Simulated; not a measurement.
The gradient vanishes at this geometry of CH7FSi2 (drawn as FC[SiH2][SiH3]).

```xyz
11

F     -0.9728    -2.7141    -0.1927
C     -0.8666    -1.4236     0.3120
Si     0.4068    -0.4129    -0.6721
Si     0.5247     1.7530     0.2445
H     -0.5808    -1.4924     1.3672
H     -1.8566    -0.9570     0.2662
H     -0.0134    -0.3551    -2.0975
H      1.7301    -1.0868    -0.5928
H     -0.4178     1.8648     1.3927
H      0.1503     2.7777    -0.7657
H      1.8961     2.0462     0.7384
```
Charge 0, spin multiplicity 1.

Question: Minimum or saddle, according to PBE0/def2-TZVP, restricted?

Answer: First-order saddle, 88i cm⁻¹. Harmonic wavenumbers (cm⁻¹): 88i, 83, 104, 264, 389, 434, 493, 504, 634, 699, 764, 860, 882, 936, 939, 940, 1063, 1251, 1316, 1460, 2210, 2218, 2225, 2227, 2234, 3041, 3094. The lowest imaginary mode moves mainly H11, H10, H9. Stepping along it and relaxing lowers the energy by 0.76 kcal/mol: the bonds are kept (that point against this one: another conformation, C–Si–Si–H torsions 60/180° against 0/119/120°), and the point group is then Cs (minimum).
